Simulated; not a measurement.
Reactions of CH$_{6}$GeOS (`OC[S][GeH3]`).

Program: an electronic-structure code. Geometries: PBE0-D4/def2-TZVP. ΔE: electronic, gas phase. CBS: MP2 limit from def2 TZ/QZ plus the TZ coupled-cluster correction, frozen cores. This one scheme is used for every species. For Ge outer-core shells are correlated without core-valence functions, which leaves a few kJ/mol of doubt a bond. Scalar relativity is left out up to krypton. Each species was taken in one conformer, which may not be the lowest.

Task: Order these by ΔE at CCSD(T)/CBS, lowest first. (Estimate.)
A. `OC[S][GeH3]` + `C1=NCO1` → `[GeH3][CH]1N=CO1` + `OCS`
B. `OC[S][GeH3]` → `OCS` + `[GeH2]`
C. `OC[S][GeH3]` + H₂ → `C[S][GeH3]` + H₂O
D. `OC[S][GeH3]` + `[SiH3]SS` → `S[S][GeH3]` + `OCS[SiH3]`
E. `OC[S][GeH3]` + CH₃NH₂ → `C[NH][GeH3]` + `OCS`
F. `OC[S][GeH3]` + `BC1C=N1` → `[GeH3][CH]1C=N1` + `BSCO`
G. `OC[S][GeH3]` + H₂S → `SC[S][GeH3]` + H₂O

Result: C (-107.0 kJ/mol), G (-34.7 kJ/mol), F (-20.1 kJ/mol), D (-0.4 kJ/mol), E (+51.6 kJ/mol), A (+65.8 kJ/mol), B (+219.6 kJ/mol).

Largest T1 diagnostic: 0.015, for `C1=NCO1`.

Wall times of runs on species here: PBE0-D4/def2-TZVP vibrational analysis (15 runs), 0.15 s to 3.4 min each. They ran on 2 threads of various Arm Neoverse and Intel Xeon processors (where recorded). Some shared hosts; development build.
